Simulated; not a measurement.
An input meant for Ga5P4I3 (charge 0, singlet).

```yaml
crystal:
  periodic: [false, false, false]
  atoms:
    - {symbol: P, position_ang: [-0.481512, -1.355216, 0.449756]}
    - {symbol: P, position_ang: [1.322951, -0.940304, -1.867142]}
    - {symbol: P, position_ang: [-1.629218, 1.203796, -0.165327]}
    - {symbol: P, position_ang: [1.143835, 0.781356, 0.745252]}
    - {symbol: Ga, position_ang: [-1.323962, -0.306742, -0.040602]}
    - {symbol: Ga, position_ang: [0.052208, -1.204717, -0.887641]}
    - {symbol: Ga, position_ang: [0.357784, -0.392025, 1.322760]}
    - {symbol: Ga, position_ang: [1.426000, -0.062136, -0.517903]}
    - {symbol: Ga, position_ang: [-0.093204, 1.271848, 0.137503]}
    - {symbol: I, position_ang: [-1.399675, -1.232953, -1.547075]}
    - {symbol: I, position_ang: [0.170697, -0.410548, 2.625654]}
    - {symbol: I, position_ang: [0.437112, 3.133151, -0.230514]}
basis:
  gaussian: {orbitals: def2-mTZVP}
magnetization: {spin_polarized: true, initial_magnetization: 0}
hamiltonian: {xc: {name: SVWN5}}
scf: {lower_state_search: full}
output: {forces: true}
```

```sh
$ dft run in.yaml --threads 4 --pin off --events-out ev --progress --plain --max-ram 6963MiB
```

It prints (some lines left out):

```
Functional definition: SVWN5
3698 factors; their error is unknown
mean field evaluation 1: about -322521.7251 eV, gradient 1.1e2 eV
mean field evaluation 2: about -322224.0204 eV, gradient 2.6e2 eV
mean field evaluation 4: about -322556.7671 eV, gradient 4.6e1 eV
mean field evaluation 8: about -322565.0568 eV, gradient 1.3e0 eV
mean field evaluation 16: about -322564.9978 eV, gradient 2.6e-2 eV
mean field evaluation 32: about -322561.3823 eV, gradient 9.8e0 eV
mean field -322564.99781320 eV, -11854.0450272266 hartree, gradient 1.4e-5 eV, S^2 0.000000; 4 other end points of the search recorded, 0 dependent functions left out
reference -322564.99785135 eV, -11854.0450286288 hartree; 145, 145 occupied and 231, 231 virtual orbitals, 3698 factors
Total energy: -322564.99785135 eV, -11854.0450286288 hartree
Atom 0 at    -0.481512    -1.355216     0.449756 Å, force    -5.142760   -79.833413    57.280296 eV/Å
Atom 1 at     1.322951    -0.940304    -1.867142 Å, force    23.176503   -10.937095   -42.009733 eV/Å
Atom 2 at    -1.629218     1.203796    -0.165327 Å, force   -45.989641    37.901002    -8.603219 eV/Å
Atom 3 at     1.143835     0.781356     0.745252 Å, force    65.903749    37.055320    35.144790 eV/Å
Atom 4 at    -1.323962    -0.306742    -0.040602 Å, force   -47.208219    24.809554    15.265463 eV/Å
Atom 5 at     0.052208    -1.204717    -0.887641 Å, force    61.971196   -17.330473   -20.440355 eV/Å
Atom 6 at     0.357784    -0.392025     1.322760 Å, force    33.443138    -9.812682  -158.939498 eV/Å
Atom 7 at     1.426000    -0.062136    -0.517903 Å, force    28.244903     3.253256    -9.963139 eV/Å
Atom 8 at    -0.093204     1.271848     0.137503 Å, force   -14.095509    21.442489   -13.590042 eV/Å
Atom 9 at    -1.399675    -1.232953    -1.547075 Å, force   -74.536404   -22.775387   -72.731072 eV/Å
Atom 10 at     0.170697    -0.410548     2.625654 Å, force   -31.189194    -4.034738   223.102222 eV/Å
Atom 11 at     0.437112     3.133151    -0.230514 Å, force     5.422237    20.262168    -4.515713 eV/Å
Dipole moment:    -0.022944    -0.745273     0.072334 e Å
```

In this input the geometry is squeezed to about two thirds of its size. The run converged. The result belongs to that input, not to the species as meant.

In the def2 sets I takes a core potential; there is no spin–orbit coupling.

Time and hardware: the run behind this (12 atoms in its input) took 34 s on 4 threads of Intel Xeon at 2.8 GHz. The host was shared, and the program was a development build.
